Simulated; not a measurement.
**Nudged elastic band run: CH$_{4}$ClFSi**

input.yaml

```yaml
crystal:
  periodic: [false, false, false]
  atoms:
    - { symbol: Si, position_ang: [0.179899, -0.046528, 0.396961] }
    - { symbol: H, position_ang: [-0.276651, -0.2624, 1.805572] }
    - { symbol: C, position_ang: [2.029549, 0.006333, 0.191122] }
    - { symbol: H, position_ang: [2.484103, -0.948341, 0.524939] }
    - { symbol: H, position_ang: [2.295466, 0.165803, -0.872902] }
    - { symbol: H, position_ang: [2.465844, 0.831246, 0.790467] }
    - { symbol: F, position_ang: [-0.462195, 1.369424, -0.113432] }
    - { symbol: Cl, position_ang: [-0.612315, -1.55624, -0.784329] }
basis:
  gaussian: { orbitals: def2-SVP }
hamiltonian:
  xc: pbe
  dispersion: d4
neb:
  order_check: false
  images: 6
  f_tol: 0.05
  max_iterations: 60
  climbing: false
  final_atoms:
    - { symbol: Si, position_ang: [-1.16175116, -0.03777867, 0.12351736] }
    - { symbol: H, position_ang: [1.51824927, 0.06751894, 1.66012388] }
    - { symbol: C, position_ang: [2.14800282, 0.05973104, 0.74757005] }
    - { symbol: H, position_ang: [2.07310658, -0.92708081, 0.25284377] }
    - { symbol: H, position_ang: [1.80914694, 0.84931618, 0.05046191] }
    - { symbol: H, position_ang: [3.19828535, 0.25177397, 1.04015497] }
    - { symbol: F, position_ang: [-0.68588988, 1.10602353, -0.96601306] }
    - { symbol: Cl, position_ang: [-0.79544992, -1.81020717, -0.97026088] }
  initial_path:
    images:
      - { positions_ang: [[0.179899, -0.046528, 0.396961], [-0.276651, -0.2624, 1.805572], [2.029549, 0.006333, 0.191122], [2.484103, -0.948341, 0.524939], [2.295466, 0.165803, -0.872902], [2.465844, 0.831246, 0.790467], [-0.462195, 1.369424, -0.113432], [-0.612315, -1.55624, -0.784329]] }
      - { positions_ang: [[0.1276806, -0.03755637, 0.28617321], [0.03251949, -0.19070106, 1.7065758], [2.0223624, 0.00866231, 0.28346498], [2.45095387, -0.97027003, 0.48243523], [2.22122533, 0.27532133, -0.7543442], [2.51967052, 0.74777456, 0.92048542], [-0.55231175, 1.34192021, -0.22535231], [-0.71840045, -1.61585395, -0.76104014]] }
      - { positions_ang: [[0.07546219, -0.02858473, 0.17538542], [0.34168999, -0.11900213, 1.60757961], [2.0151758, 0.01099162, 0.37580796], [2.41780473, -0.99219907, 0.43993145], [2.14698467, 0.38483967, -0.63578639], [2.57349704, 0.66430313, 1.05050384], [-0.64242851, 1.31441641, -0.33727261], [-0.8244859, -1.6754679, -0.73775127]] }
      - { positions_ang: [[0.02324379, -0.0196131, 0.06459763], [0.65086048, -0.04730319, 1.50858341], [2.00798919, 0.01332093, 0.46815094], [2.3846556, -1.0141281, 0.39742768], [2.072744, 0.494358, -0.51722859], [2.62732355, 0.58083169, 1.18052225], [-0.73254526, 1.28691262, -0.44919292], [-0.93057136, -1.73508185, -0.71446241]] }
      - { positions_ang: [[-0.16842052, -0.01836319, 0.02553426], [0.90727481, -0.00017191, 1.48780511], [2.02491117, 0.02094922, 0.54764351], [2.32594183, -1.01109093, 0.35855693], [2.00326985, 0.59200274, -0.38531946], [2.73195803, 0.49804997, 1.21619196], [-0.76450167, 1.24928398, -0.57099021], [-0.95673349, -1.77136288, -0.7410241]] }
      - { positions_ang: [[-0.49953073, -0.02483502, 0.05819529], [1.11093296, 0.02239171, 1.5452447], [2.06594172, 0.03387649, 0.61428569], [2.24166341, -0.98308756, 0.32331921], [1.93856221, 0.67777389, -0.240059], [2.88740047, 0.41595797, 1.15751297], [-0.73829774, 1.2015305, -0.70266449], [-0.9029723, -1.78431098, -0.81743636]] }
      - { positions_ang: [[-0.83064095, -0.03130685, 0.09085633], [1.31459112, 0.04495532, 1.60268429], [2.10697227, 0.04680377, 0.68092787], [2.15738499, -0.95508418, 0.28808149], [1.87385458, 0.76354503, -0.09479854], [3.04284291, 0.33386597, 1.09883397], [-0.71209381, 1.15377701, -0.83433878], [-0.84921111, -1.79725907, -0.89384862]] }
      - { positions_ang: [[-1.16175116, -0.03777867, 0.12351736], [1.51824927, 0.06751894, 1.66012388], [2.14800282, 0.05973104, 0.74757005], [2.07310658, -0.92708081, 0.25284377], [1.80914694, 0.84931618, 0.05046191], [3.19828535, 0.25177397, 1.04015497], [-0.68588988, 1.10602353, -0.96601306], [-0.79544992, -1.81020717, -0.97026088]] }
```

Run as:

```bash
$ dft run input.yaml --threads 2 --pin off --max-ram 3072MiB --backend cpu --events-out ev --progress --plain --runs-dir out
```

Output, in part (warnings, iteration lines, the closing report on the highest movable image, with atoms numbered from 0):

```
NEB end point (image 0): max|allowed force component| = 5.810e-3 eV/Å (the criterion of neb.relax_end_points is 1.000e-2)
NEB end point (image 7): max|allowed force component| = 2.484e-2 eV/Å (the criterion of neb.relax_end_points is 1.000e-2)
NEB iter   1: max|band force component| = 7.651e0 eV/Å  barrier→ = 5.6049 eV  barrier← = 4.2715 eV  Δτ_max = 0.1932 Å  (237 SCF iters)
NEB iter   2: max|band force component| = 4.839e0 eV/Å  barrier→ = 4.2174 eV  barrier← = 2.8840 eV  Δτ_max = 0.1897 Å  (198 SCF iters)
NEB iter   3: max|band force component| = 1.836e0 eV/Å  barrier→ = 3.5269 eV  barrier← = 2.1935 eV  Δτ_max = 0.1970 Å  (180 SCF iters)
NEB iter   4: max|band force component| = 1.283e0 eV/Å  barrier→ = 2.9366 eV  barrier← = 1.6032 eV  Δτ_max = 0.2000 Å  (179 SCF iters)
NEB iter   5: max|band force component| = 2.061e0 eV/Å  barrier→ = 2.8028 eV  barrier← = 1.4693 eV  Δτ_max = 0.1019 Å  (177 SCF iters)
NEB iter   6: max|band force component| = 3.379e-1 eV/Å  barrier→ = 2.9835 eV  barrier← = 1.6501 eV  Δτ_max = 0.0917 Å  (173 SCF iters)
NEB iter   7: max|band force component| = 3.907e-1 eV/Å  barrier→ = 3.1209 eV  barrier← = 1.7875 eV  Δτ_max = 0.0458 Å  (170 SCF iters)
NEB iter   8: max|band force component| = 2.525e-1 eV/Å  barrier→ = 3.1423 eV  barrier← = 1.8088 eV  Δτ_max = 0.0461 Å  (175 SCF iters)
NEB iter   9: max|band force component| = 1.357e-1 eV/Å  barrier→ = 3.1654 eV  barrier← = 1.8319 eV  Δτ_max = 0.0460 Å  (173 SCF iters)
NEB iter  10: max|band force component| = 5.502e-2 eV/Å  barrier→ = 3.1286 eV  barrier← = 1.7952 eV  Δτ_max = 0.0087 Å  (169 SCF iters)
NEB iter  11: max|band force component| = 2.153e-2 eV/Å  barrier→ = 3.1235 eV  barrier← = 1.7900 eV  Δτ_max = 0.0000 Å  (333 SCF iters)
Total energy: -24196.90792242 eV, -889.2199648956 hartree
Atom 0 at    -0.174589    -0.016249     0.407572 Å, force     1.285800    -0.075461    -0.183730 eV/Å
Atom 1 at     0.690048     0.049076     1.613380 Å, force    -1.243630     0.062288     0.970301 eV/Å
Atom 2 at     1.888190    -0.037709     0.368403 Å, force     0.021178    -0.005163    -0.528885 eV/Å
Atom 3 at     2.239636    -1.084676     0.324522 Å, force     0.077928    -0.004910    -0.178621 eV/Å
Atom 4 at     1.944127     0.493800    -0.595959 Å, force     0.484754     0.037000    -0.416197 eV/Å
Atom 5 at     2.499067     0.528861     1.112896 Å, force    -0.349604    -0.046228    -0.091764 eV/Å
Atom 6 at    -0.462480     1.310864    -0.517631 Å, force    -0.126253    -0.003425     0.226673 eV/Å
Atom 7 at    -0.520300    -1.684670    -0.774785 Å, force    -0.150174     0.035899     0.202222 eV/Å
Dipole moment:     0.212371    -0.031158     0.231089 e Å
```

The run converged. Neighbouring images differ by up to 2.2 eV, so the band resolves the path poorly. No image climbed, so the highest image needn't sit at the top of the path. The orbitals stay closed-shell, which can raise the energy where a bond breaks towards radicals; this wasn't checked here.

Final band (atoms are numbered from 1 in the order of the input):

| image | path coordinate (Å) | energy (kJ/mol) | Si1–H2 (Å) | Si1–C3 (Å) | H2–C3 (Å) |
| --- | --- | --- | --- | --- | --- |
| 0 | 0.00 | 0.0 | 1.50 | 1.86 | 2.83 |
| 1 | 0.61 | 2.9 | 1.49 | 1.86 | 2.76 |
| 2 | 1.21 | 84.4 | 1.47 | 1.85 | 2.27 |
| 3 | 1.82 | 301.4 | 1.49 | 2.06 | 1.73 |
| 4 | 2.43 | 202.7 | 1.75 | 2.45 | 1.24 |
| 5 | 3.03 | 133.9 | 2.28 | 3.01 | 1.12 |
| 6 | 3.64 | 129.2 | 2.77 | 3.32 | 1.11 |
| 7 | 4.25 | 128.7 | 3.09 | 3.37 | 1.11 |

Time of the run: 73 s on 2 threads of Arm Neoverse V2, on a shared host, peak memory 0.12 GiB.
